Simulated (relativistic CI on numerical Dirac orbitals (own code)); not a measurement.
# Cf4+ (5f8) in a crystal field

Calculated by Dirac-Coulomb-Breit CI, KLI orbitals optimised for each configuration, QED by a radiative potential, valence Slater integrals scaled by 0.7, one configuration in a parametric crystal field (own radial code).

Field parameters in Wybourne normalisation; cubic f-shell fields have B⁴₄ = √(5/14) B⁴₀ and B⁶₄ = −√(7/2) B⁶₀. The field is a parameter set, without covalency.

S is read from ⟨S²⟩ = S(S + 1).

Powder χT (cm³ K mol⁻¹) by Van Vleck's formula, with temperature-independent terms:

| Field | 2 K | 5 K | 10 K | 20 K | 50 K | 100 K | 200 K | 300 K |
| --- | --- | --- | --- | --- | --- | --- | --- | --- |
| D3d, B20 = 3700, B40 = -490, B43 = -2410, B60 = 670, B63 = -250, B66 = -2550 cm⁻¹ | 1.17 | 2.91 | 5.31 | 7.49 | 8.7 | 9.08 | 9.47 | 9.73 |
| Oh, B40 = -5220, B60 = -2150 cm⁻¹ | 1.31 | 3.25 | 5.69 | 7.52 | 8.6 | 9.09 | 9.55 | 9.82 |

**Question.** For Oh, B40 = -5220, B60 = -2150 cm⁻¹: what effective moment follows at 300 K?

**Answer.** μ_eff = √(8χT) = 8.86 μB. The LS value g√(J(J + 1)) of the free ion's ⁷F6 level is 9.72 μB. The level holds only 61 % of that term, so intermediate coupling accounts for much of any difference.
